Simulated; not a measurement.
The aim was a calculation of C4H12Al2Br2, singlet, at a GFN2-xTB geometry (such geometries of metal compounds can be far from the true shape) with PBE/STO-3G run with an electronic-structure code.

Here is a job for the program.
Input:
```yaml
crystal:
  periodic: [false, false, false]
  atoms:
    - {symbol: Al, position_ang: [1.73822706, -0.03119303, -0.00916176]}
    - {symbol: Al, position_ang: [-1.73928670, 0.03125345, 0.01582150]}
    - {symbol: Br, position_ang: [0.03181341, 1.79302517, -0.00486025]}
    - {symbol: C, position_ang: [2.37860907, -0.04005405, 1.86693358]}
    - {symbol: H, position_ang: [2.96615857, -0.93392873, 2.10602438]}
    - {symbol: H, position_ang: [1.56381633, -0.00661354, 2.60489542]}
    - {symbol: H, position_ang: [3.02531092, 0.81564970, 2.09249500]}
    - {symbol: C, position_ang: [2.37205099, -0.04734998, -1.88715882]}
    - {symbol: H, position_ang: [2.95717770, -0.94354009, -2.12376564]}
    - {symbol: H, position_ang: [3.01913114, 0.80609106, -2.11968892]}
    - {symbol: H, position_ang: [1.55429327, -0.01658437, -2.62191735]}
    - {symbol: Br, position_ang: [-0.03215071, -1.79288921, -0.00504501]}
    - {symbol: C, position_ang: [-2.35049493, 0.03627988, 1.90171387]}
    - {symbol: H, position_ang: [-2.97321386, -0.83321561, 2.14193720]}
    - {symbol: H, position_ang: [-2.95442259, 0.91741663, 2.14677578]}
    - {symbol: H, position_ang: [-1.52283882, 0.02519247, 2.62598453]}
    - {symbol: C, position_ang: [-2.39800678, 0.05055823, -1.85363525]}
    - {symbol: H, position_ang: [-3.06046172, -0.79360274, -2.07622148]}
    - {symbol: H, position_ang: [-1.58981362, 0.00602273, -2.59827157]}
    - {symbol: H, position_ang: [-2.97250685, 0.95496401, -2.08526019]}
basis:
  gaussian:
    orbitals: STO-3G
hamiltonian:
  xc: pbe
magnetization: {spin_polarized: true, initial_magnetization: 2}
```

The log (banner, timings and long lists left out):

```
Functional definition: PBE
996 factors; integrals over basis functions are off by at most 7.4e-5 eV
mean field evaluation 1: about -155846.2721 eV, gradient 2.3e1 eV
mean field evaluation 2: about -155843.0725 eV, gradient 3.1e1 eV
mean field evaluation 4: about -155846.4529 eV, gradient 1.5e1 eV
mean field evaluation 8: about -155849.8842 eV, gradient 3.6e-1 eV
mean field evaluation 16: about -155849.7231 eV, gradient 4.4e-3 eV
mean field evaluation 32: about -155848.1149 eV, gradient 4.9e0 eV
mean field evaluation 64: about -155847.7006 eV, gradient 5.1e-1 eV
mean field -155849.72311809 eV, -5727.3716858533 hartree, gradient 1.7e-5 eV, S^2 2.002180; 6 other end points of the search recorded, 0 dependent functions left out
reference -155849.72315470 eV, -5727.3716871987 hartree; 67, 65 occupied and 19, 21 virtual orbitals, 996 factors
Total energy: -155849.72315470 eV, -5727.3716871987 hartree
```

**Question.** Find the mistake and give the fix.

**Answer.** 2 unpaired electrons were typed, another state of the same parity. The run ends without an error, but with the wrong result: -5727.37169 Eh against -5727.65173 Eh for the correct input (175.7 kcal/mol). Signs: <S^2> 2.00 in place of 0.00. Mend: 0.
```diff
   xc: pbe
-magnetization: {spin_polarized: true, initial_magnetization: 2}
```
